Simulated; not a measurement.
`CO[Si](F)(Cl)Cl` + dimethylamine → `CO[Si](Cl)(Cl)N(C)C` + H–F  (ligand exchange at the Si–F bond)

Program: an electronic-structure code. Geometries: PBE0-D4/def2-TZVP. ΔE: electronic, gas phase. CCSD(T)/CBS is the MP2 limit (def2-TZVPP, def2-QZVPP) plus CCSD(T) − MP2 in def2-TZVPP, frozen cores. This one scheme is used for every species. One conformer a species, not always the lowest.

`CO[Si](F)(Cl)Cl`:

```xyz
9

C    -1.222    0.064    0.746
O     0.175    0.292    0.671
Si    1.141   -0.074   -0.556
F     1.236   -1.639   -0.757
Cl    2.979    0.631   -0.137
Cl    0.448    0.690   -2.302
H    -1.579    0.519    1.669
H    -1.440   -1.006    0.767
H    -1.738    0.522   -0.102
```

`CNC`:

Z-matrix (Å, degrees):
```
C
N 1 1.445
H 1 1.094 2 109.4
H 1 1.092 2 110.0 3 117.9
H 1 1.104 2 114.0 3 -120.2
C 2 1.445 1 112.8 3 65.3
H 2 1.011 1 109.8 3 -171.9
H 6 1.104 2 114.0 1 54.9
H 6 1.094 2 109.4 1 -65.3
H 6 1.092 2 110.0 1 176.8
```

`CO[Si](Cl)(Cl)N(C)C`:

Cartesian coordinates in Å:
```
C -2.426 -0.818 -0.034
O -1.272 -1.430 0.508
Si 0.215 -1.244 -0.110
Cl 0.286 -1.881 -2.052
Cl 1.383 -2.497 1.002
N 0.694 0.379 -0.061
C 0.473 1.134 1.157
C 1.706 0.959 -0.914
H -3.255 -1.009 0.648
H -2.292 0.263 -0.140
H -2.667 -1.241 -1.013
H 0.141 2.150 0.917
H 1.387 1.210 1.761
H -0.297 0.662 1.769
H 1.420 1.978 -1.197
H 1.820 0.376 -1.828
H 2.682 1.010 -0.413
```

H–F:

Z-matrix (Å, degrees):
```
F
H 1 0.920
```

```csv
species,CCSD(T)/CBS(def2) energy (Eh)
`CO[Si](F)(Cl)Cl`,-1423.67729
`CNC`,-135.00321
`CO[Si](Cl)(Cl)N(C)C`,-1458.25926
H–F,-100.39570
```

(1) Work out ΔE.

Largest T1 diagnostic among the species: 0.010.

Results:

(1) ΔE = (-1458.25926) + (-100.39570) − (-1423.67729) − (-135.00321) = 0.02554 Eh = +16.0 kcal/mol.

The D4 term adds −5.2 kcal/mol with B3LYP and −3.1 kcal/mol with PBE0; it sums over pairs of atoms, weighted by their polarisabilities, and B3LYP, whose exchange is more repulsive, gets the larger term. Leaving LDA and LC-ωPBE aside and taking each functional with its dispersion term where it has one, the values, not all of them listed here, spread over 5.5 kcal/mol, from revPBE-D4 to B97M-V. LDA lies −4.3 kcal/mol from PBE without D4. In def2-TZVPP, CCSD(T) changes the Hartree–Fock value by −8.5 kcal/mol (the triples alone add −1.3 kcal/mol) and MP2 changes it by −10.1 kcal/mol.

B3LYP here is the variant with VWN-RPA as its local correlation; programs differ in this.

Wall times of runs on species here (2 to 17 atoms): CCSD(T)/def2-QZVPP single point, 0.75 s on 2 threads; PBE-D4/def2-TZVPP single point (4 runs), 0.2 to 6 s each on 2 to 4 threads, plus one NVIDIA H100 GPU for one of the runs; B97M-V/def2-TZVPP single point (4 runs), 0.45 to 11 s each on 2 to 4 threads, plus one NVIDIA H100 GPU for one of the runs; LC-wPBE/def2-TZVPP single point, 6 s on one NVIDIA H100 GPU, with 2 threads; PBE0-D4/def2-TZVP relaxation (4 runs), 0.76 to 60 s each on 2 to 4 threads, plus one NVIDIA H100 GPU for one of the runs; PBE0-D4/def2-TZVP vibrational analysis (3 runs), 1.2 s to 1.7 min each on 2 to 4 threads. The processor wasn't recorded. Some GPUs were shared, so the times are rough. The program was a development build.
